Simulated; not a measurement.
Reaction (redistribution): `C[O][GeH]([NH2])[Cl]` + `C[N](C)[Ga]([NH2])[OH]` → `C[O][GeH]([OH])[Cl]` + `C[N](C)[Ga]([NH2])[NH2]`

Program: an electronic-structure code. Geometries: PBE0-D4/def2-TZVP. ΔE: electronic, gas phase. CBS: MP2 limit from def2 TZ/QZ plus the TZ coupled-cluster correction, frozen cores. DFT in def2-TZVPP. B3LYP here is the variant with VWN-RPA as its local correlation; programs differ in this. For Ga, Ge outer-core shells are correlated without core-valence functions, which leaves a few kJ/mol of doubt a bond. Scalar relativity is left out up to krypton. One conformer a species, not always the lowest.

| level | ΔE (kJ/mol) | difference from CCSD(T)/CBS |
| --- | --- | --- |
| PBE-D4 | -0.7 | 2.3 |
| r2SCAN-D4 | -1.4 | 1.6 |
| B2PLYP | -0.6 | 2.4 |
| PBE | 0.0 | 3.0 |
| r2SCAN | -1.2 | 1.8 |
| B3LYP | -0.8 | 2.2 |
| CCSD(T)/def2-TZVPP | -0.2 | 2.8 |
| HF/def2-QZVPP | -1.9 | 1.1 |
| HF/CBS(def2) | -2.0 | 1.0 |
| CCSD/CBS(def2) | -3.1 | -0.1 |
| CCSD(T)/CBS | -3.0 | 0 |

Largest T1 diagnostic among the species: 0.013.

CCSD(T)/CBS has its own doubt, a few kJ/mol and more with outer-core shells, so smaller differences from it don't rank the levels.

Wall-clock times of runs on species here: PBE0-D4/def2-TZVP vibrational analysis (2 runs), 3.1 to 4.1 min each. They ran on 2 to 4 threads of Intel Xeon Platinum 8259CL (where recorded), plus one NVIDIA H100 GPU for one of the runs. Some shared hosts and GPUs; development build.
